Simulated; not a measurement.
Reactions of C2H5BF2O, SMILES `CCOB(F)F`.

Computed with an electronic-structure code on PBE0-D4/def2-TZVP structures; ΔE is electronic, products minus reactants. CBS: MP2 limit from def2 TZ/QZ plus the TZ coupled-cluster correction, frozen cores. This one scheme is used for every species. Functionals use def2-TZVPP. Open shells (•) are unrestricted, without spin–orbit coupling. Elements past krypton have def2 core potentials. For I outer-core shells are correlated without core-valence functions, which leaves a few kJ/mol of doubt a bond. One conformer a species, not always the lowest.

```json
{"reaction": "`CCOB(F)F` + `C=N` → `C=NB(F)F` + `CCO`", "PBE0-D4 (kJ/mol)": "64"}
{"reaction": "`CCOB(F)F` → `FBF` + `CC=O`", "PBE0-D4 (kJ/mol)": "220"}
{"reaction": "`CCOB(F)F` + HI → `FB(F)I` + `CCO`", "PBE0-D4 (kJ/mol)": "84"}
{"reaction": "`CCOB(F)F` → `F[B]F`• + `CC[O]`•", "PBE0-D4 (kJ/mol)": "576"}
{"reaction": "`CCOB(F)F` + `O[Si](O)(O)S` → `CCS[Si](O)(O)O` + `OB(F)F`", "PBE0-D4 (kJ/mol)": "-34"}
{"reaction": "`CCOB(F)F` + `N=C=O` → `O=C=NB(F)F` + `CCO`", "PBE0-D4 (kJ/mol)": "35"}
{"reaction": "`CCOB(F)F` → `B[C@@H](F)[C@H](O)F`", "PBE0-D4 (kJ/mol)": "555"}
{"reaction": "`CCOB(F)F` + `N=C[SiH3]` → `C/N=C\\[SiH3]` + `COB(F)F`", "PBE0-D4 (kJ/mol)": "28"}
{"reaction": "`CCOB(F)F` + H₂ → `COB(F)F` + CH₄", "PBE0-D4 (kJ/mol)": "-56"}
{"reaction": "`CCOB(F)F` + CH₄ → `CCOB(C)F` + H–F", "PBE0-D4 (kJ/mol)": "131"}
```

(1) Give the CCSD(T)/CBS values in the same order. (Estimate.)

Largest T1 diagnostic: 0.018, for `CC[O]`•.

## Answers

(1) Computed: 73, 213, 87, 609, -34, 40, 567, 34, -54, 130 kJ/mol.

Wall times of runs on species here (2 to 15 atoms): PBE0-D4/def2-TZVPP single point (23 runs), 0.05 to 12 s each on 2 to 4 threads, plus one NVIDIA H100 GPU for 2 of the runs; PBE0-D4/def2-TZVP vibrational analysis (20 runs), 0.15 s to 4.2 min each on 2 to 4 threads. They ran on various AMD EPYC, Arm Neoverse and Intel Xeon processors (where recorded). Some hosts and some GPUs were shared with other jobs. The program was a development build.
